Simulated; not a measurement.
Reaction (formal exchange of groups at the Se–Si bond): `O[Si](O)(F)[SeH]` + `N=C(O)[SiH3]` → `N=C(O)[SiH2][SeH]` + `O[SiH](O)F`

Program: an electronic-structure code. Geometries: PBE0-D4/def2-TZVP. ΔE: electronic, gas phase. CBS: MP2 limit from def2 TZ/QZ plus the TZ coupled-cluster correction, frozen cores. This one scheme is used for every species. DFT in def2-TZVPP. B3LYP here is the variant with VWN-RPA as its local correlation; programs differ in this. For Se outer-core shells are correlated without core-valence functions, which leaves a few kJ/mol of doubt a bond. Scalar relativity is left out up to krypton. Each species was taken in one conformer, which may not be the lowest.

```csv
level,ΔE (kJ/mol),difference from CCSD(T)/CBS
PBE-D4,11.5,2.8
r2SCAN-D4,12.2,3.5
PBE0-D4,10.9,2.2
B3LYP-D4,9.7,1.0
ωB97X-V,11.4,2.7
ωB97M-V,11.7,3.0
B2PLYP,7.5,-1.2
PBE,10.7,2.0
r2SCAN,12.3,3.6
PBE0,10.5,1.8
B3LYP,8.2,-0.5
HF/def2-TZVPP,6.1,-2.6
MP2/def2-TZVPP,5.9,-2.8
SCS-MP2/def2-TZVPP,5.1,-3.6
CCSD/def2-TZVPP,7.4,-1.3
CCSD(T)/def2-TZVPP,7.6,-1.1
HF/def2-QZVPP,6.3,-2.4
MP2/def2-QZVPP,6.6,-2.1
SCS-MP2/def2-QZVPP,5.8,-2.9
HF/CBS(def2),6.3,-2.4
MP2/CBS(def2),7.0,-1.7
CCSD/CBS(def2),8.5,-0.2
CCSD(T)/CBS,8.7,0
```

Largest T1 diagnostic among the species: 0.014.

CCSD(T)/CBS has its own doubt, a few kJ/mol and more with outer-core shells, so smaller differences from it don't rank the levels.

Wall times of runs on species here (7 to 10 atoms): PBE-D4/def2-TZVPP single point (4 runs), 1.6 to 3.3 s each on 2 to 4 threads; CCSD(T)/def2-TZVPP single point (4 runs), 2.9 s to 4.8 min each on 2 to 4 threads, plus one NVIDIA H100 GPU for one of the runs. They ran on Arm Neoverse V1 or Intel Xeon 6975P-C (where recorded). Some hosts and some GPUs were shared with other jobs. The program was a development build.
